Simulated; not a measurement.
A geometry optimisation was started from the structure below. Cl2H2O2Si2 (intended: SMILES Cl[Si@H]1O[Si@H](Cl)O1), positions of Cl5 and O6 exchanged.

```xyz
8

Cl     2.4332     1.0165    -1.2045
Si     1.0493     0.4944     0.2787
O     -0.5077     1.1219    -0.0788
Si    -1.0493    -0.4944    -0.2787
Cl     0.5077    -1.1219     0.0788
O     -2.4332    -1.0165     1.2045
H      1.4705     0.7818     1.6581
H     -1.4705    -0.7818    -1.6581
```
Charge 0, spin multiplicity 1.

Does this structure survive relaxation with PBE0/def2-TZVP, restricted, and what comes out?

After 51 energy evaluations the energy has fallen by 245.3 kcal/mol and it rearranges, SMILES O=[SiH]O[SiH](Cl)Cl. Against the start: No longer counted as bonds: Si4–Cl5 (1.72 → 4.20 Å). The end point (C1): very flat minimum (lowest mode 11 cm⁻¹; its symmetry is not resolved).

Final geometry:
```xyz
8

Cl     2.3330     1.4499    -0.9885
Si     1.2386     0.2548     0.2308
O     -0.1949    -0.0148    -0.5110
Si    -1.7641    -0.2796    -0.2502
Cl     2.1780    -1.5269     0.4738
O     -2.4704    -0.2955     1.0838
H      1.0547     0.9069     1.5323
H     -2.3749    -0.4949    -1.5709
```

Another start of this set ends 41.6 kcal/mol lower at this level (the intended structure, SMILES Cl[Si@H]1O[Si@H](Cl)O1; C2h). Bonds are judged by distance (1.2 times the sum of covalent radii, 1.32 for bridging hydrogen, 1.5 where pieces are held stiffly; atoms across a flat four-ring of two O, N, S or halogen bridges, and doubly bridged s-block atoms, are not joined).
